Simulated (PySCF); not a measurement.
Compound: CH6Cl3NSi2.
Numbering: `[SiH3:1][NH:2][SiH2:3][C:4]([Cl:5])([Cl:6])[Cl:7]` (hydrogens: H8, H9, H10 on Si1; H11 on N2; H12, H13 on Si3)

All values: PBE0/pcSseg-1 and PBE0/def2-SVPD (PySCF, non-relativistic), on one gas-phase PBE0-D3(BJ)/def2-SVP geometry that isn't relaxed in the solvent. The solvent is an IEF-PCM continuum (van der Waals radii × 1.2). The model holds no explicit solvent molecules, cavitation or dispersion.

Gas phase at PBE0/pcSseg-1: HOMO -7.89 eV, LUMO -0.87 eV, dipole 2.00 D.

Problem. What does the continuum do to the energy, the frontier levels and the dipole at PBE0/pcSseg-1 in dichloromethane and acetone?

Solution. 
```json
{"solvent": "dichloromethane", "ε": "8.93", "E(solvent) − E(gas) (kcal/mol)": "-2.43", "polarisation term (kcal/mol)": "-2.67", "distortion of the solute (kcal/mol)": "0.24", "HOMO (eV)": "-7.73", "LUMO (eV)": "-0.89", "dipole (D)": "2.46"}
{"solvent": "acetone", "ε": "20.49", "E(solvent) − E(gas) (kcal/mol)": "-2.73", "polarisation term (kcal/mol)": "-3.03", "distortion of the solute (kcal/mol)": "0.30", "HOMO (eV)": "-7.72", "LUMO (eV)": "-0.89", "dipole (D)": "2.52"}
```

The first energy column is the sum of the next two and covers electrostatics alone. From dichloromethane to acetone the lowering changes by a factor 1.12, Onsager's factor (ε − 1)/(2ε + 1) by 1.10 and ε itself by 2.3.

Problem. Which radius a makes the point-dipole formula ΔE = −[(ε − 1)/(2ε + 1)]·μ²/a³ give the value in acetone, with the gas-phase dipole?

Solution. μ = 0.785 au and |ΔE| = 0.00435 Eh give a = 2.14 Å; the farthest nucleus lies 3.54 Å from the centroid of the nuclei, so such a sphere wouldn't even hold the nuclei. The formula assumes a rigid point dipole at the centre of a sphere.

Problem. Which Mulliken charges (PBE0/pcSseg-1) respond most in acetone (means over atoms taken as equivalent)?

Solution. 
```json
{"atoms": "H11", "environment": "N–H hydrogen", "gas (e)": "+0.238", "solvent (e)": "+0.263", "change": "+0.025"}
{"atoms": "Si1", "environment": "SiH3 silicon", "gas (e)": "+0.618", "solvent (e)": "+0.634", "change": "+0.016"}
{"atoms": "Cl5/Cl6/Cl7", "environment": "chlorine of a CCl3 group", "gas (e)": "+0.011", "solvent (e)": "+0.001", "change": "-0.010"}
{"atoms": "H8/H9/H10", "environment": "Si–H hydrogen", "gas (e)": "-0.092", "solvent (e)": "-0.100", "change": "-0.008"}
{"atoms": "H12/H13", "environment": "Si–H hydrogen", "gas (e)": "-0.047", "solvent (e)": "-0.041", "change": "+0.006"}
{"atoms": "N2", "environment": "nitrogen bridging silicon atoms", "gas (e)": "-0.835", "solvent (e)": "-0.839", "change": "-0.004"}
```

Problem. Which Mayer bond orders change most in acetone?

Solution. 
```tsv
bond	length (Å)	gas	solvent	change
N2–Si3	1.723	1.023	1.036	+0.013
Si3–C4	1.924	0.634	0.622	-0.012
N2–H11	1.017	0.910	0.898	-0.012
Si1–N2	1.751	0.914	0.923	+0.009
C4–Cl7	1.778	1.011	1.002	-0.009
C4–Cl6	1.784	1.001	0.994	-0.007
Si1–H8	1.495	0.921	0.918	-0.003
C4–Cl5	1.782	1.003	1.001	-0.002
```

Problem. How do the nuclear quadrupole coupling constants eQVzz/h respond in acetone?

Solution. 
| nucleus | Q (barn) | gas (MHz) | solvent (MHz) | η gas | η solvent |
| --- | --- | --- | --- | --- | --- |
| 14N at N2 | 0.02044 | -3.60 | -3.45 | 0.37 | 0.30 |
| 35Cl at Cl5 | -0.0817 | -80.38 | -80.13 | 0.02 | 0.01 |
| 35Cl at Cl6 | -0.0817 | -80.20 | -79.63 | 0.02 | 0.02 |
| 35Cl at Cl7 | -0.0817 | -80.25 | -79.55 | 0.02 | 0.01 |

Gas phase at PBE0/def2-SVPD: HOMO -7.88 eV, LUMO -0.98 eV, dipole 1.82 D.

Problem. What does the continuum do to the energy, the frontier levels and the dipole at PBE0/def2-SVPD in acetone?

Solution. 
```
solvent      ε  E(solvent) − E(gas) (kcal/mol)  polarisation term (kcal/mol)  distortion of the solute (kcal/mol)  HOMO (eV)  LUMO (eV)  dipole (D)
acetone  20.49                           -2.80                         -3.18                                 0.38      -7.71      -0.99        2.45
```

Problem. How does the static polarisability (PBE0/def2-SVPD, frozen core, with the continuum's full static response) change?

Solution. 
```
 medium  isotropic (au)  principal values (au)  ⟨r²⟩ of the electrons (bohr²)
    gas           114.5    105.7, 107.5, 130.5                         1990.3
acetone           156.4    146.1, 153.0, 170.1                         1990.3
```

The isotropic value in acetone is 1.37 times the gas-phase one; no cavity-field correction is applied. ⟨r²⟩ is taken about the centre of nuclear charge.

Conformer computed: `[SiH3:1][NH:2][SiH2:3][C:4]([Cl:5])([Cl:6])[Cl:7]`: Si1–N2–Si3–C4 80°, N2–Si3–C4–Cl5 60°.

Wall-clock times with 13 atoms in the input: PBE0/pcSseg-1 NMR shielding (3 runs), 65 to 83 s each; TDDFT PBE0/def2-SVPD (2 runs), 85 s to 11 min each. They ran on one thread of Intel Xeon at 2.5 GHz. Each time covers all that its run computed. The hosts were shared, so the times are rough.
